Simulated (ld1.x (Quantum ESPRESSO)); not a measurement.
## Np (Z = 93): one change to a TM semilocal potential, before and after

```json
{
 "Element": "neptunium",
 "Generator": "ld1.x (Quantum ESPRESSO) 7.5",
 "Type": "norm-conserving Troullier–Martins (semilocal form)",
 "Functional": "LDA (PZ)",
 "Relativity": "scalar-relativistic",
 "Frozen core": "[Xe] 4f14 5d10",
 "Valence charge": "15",
 "Reference configuration": "5f4 6s2 6p6 6d1 7s0 7p0 (charge +2)",
 "Partial waves": "6s (bound): rc 1.55 bohr; 6d (bound): rc 3.40 bohr; 5f (bound): rc 1.00 bohr; 6p (bound): rc 2.15 bohr",
 "Local potential": "the p channel",
 "Core correction": "a·sin(br)/r model core, default radius (core density twice the valence density)"
}
```

Change: wave 5f (bound): rc 1.00 bohr becomes 5f (bound): rc 1.12 bohr.

Cutoffs: the cutoffs (Ry, on a coarse ladder) from which the occupation-weighted sum of valence levels, in a spherical-Bessel basis at the reference potential, stays within 10 and 1 mRy of its value at 400 Ry; they do not see the model core or the augmentation charge, which bear on the density cutoff. Errors are all-electron minus pseudo energies relative to the spin-unpolarised reference configuration.

**Question.** How do hardness, ghosts and transferability respond?

**Answer.** The potential gets softer (180 Ry and 230 Ry → 140 Ry and 180 Ry); the errors of the 8 common tests hardly move; neither file shows a bound ghost at the reference potential, the only one tested. A larger radius leaves more room for a smooth pseudo-wave, so fewer plane waves are needed. A semilocal file is local in each channel, so a ghost entry of none says nothing of the separable form that plane-wave codes build from it.

```csv
quantity,base,changed
"cutoff, loose",180 Ry,140 Ry
"cutoff, tight",230 Ry,180 Ry
loose cutoff by channel (10 mRy a level),"s 50 Ry, d 8 Ry, f 160 Ry, p 21 Ry","s 50 Ry, d 8 Ry, f 120 Ry, p 21 Ry"
bound ghosts,none,none
"tests counted (converged, no solver errors)",8 of 9,8 of 9
"error for 5f4 6s2 6p6 6d1 7s2 7p0, meV [ΔE -19.60 eV]",+161,+161
"error for 5f4 6s2 6p6 6d1 7s1 7p0, meV [ΔE -12.56 eV]",+103,+103
"error for 5f4 6s2 6p6 6d0 7s0 7p0, meV [ΔE 18.58 eV]",-14,-14
"error for 5f3 6s2 6p6 6d0 7s0 7p0, meV [ΔE 53.02 eV]",+68,+65
"error for 5f3 6s2 6p6 6d1 7s2 7p0, meV [ΔE -9.84 eV]",+315,+313
"error for 5f4 6s2 6p6 6d2 7s1 7p0, meV [ΔE -17.47 eV]",+78,+78
"error for 5f4 6s2 6p6 6d1 7s0 7p0 (spin-polarised), meV [ΔE -2.44 eV]",+216,+226
"error for 5f4 6s2 6p6 6d1 7s2 7p0 (spin-polarised), meV [ΔE -21.87 eV]",+359,+369
s: phases at 3.71 bohr within 0.05 rad from the reference energy up to (Ry; the scan ends near 5),n/a,n/a
p: phases at 3.71 bohr within 0.05 rad from the reference energy up to (Ry; the scan ends near 5),-0.8,-0.8
d: phases at 3.71 bohr within 0.05 rad from the reference energy up to (Ry; the scan ends near 5),0.4,0.4
f: phases at 3.71 bohr within 0.05 rad from the reference energy up to (Ry; the scan ends near 5),to the end of the scan,to the end of the scan
```

Base: Tests not counted: 5f4 6s2 6p6 6d1 7s0 7p1 (solver errors, printed error -2.0 eV). Changed file: Tests not counted: 5f4 6s2 6p6 6d1 7s0 7p1 (solver errors, printed error -2.0 eV).

The phases are scanned on a grid, which can step over a narrow ghost, so a range of agreement may be shorter than given.

Two timed runs behind this took 2.9 s of wall time each, on one thread (processor not recorded).
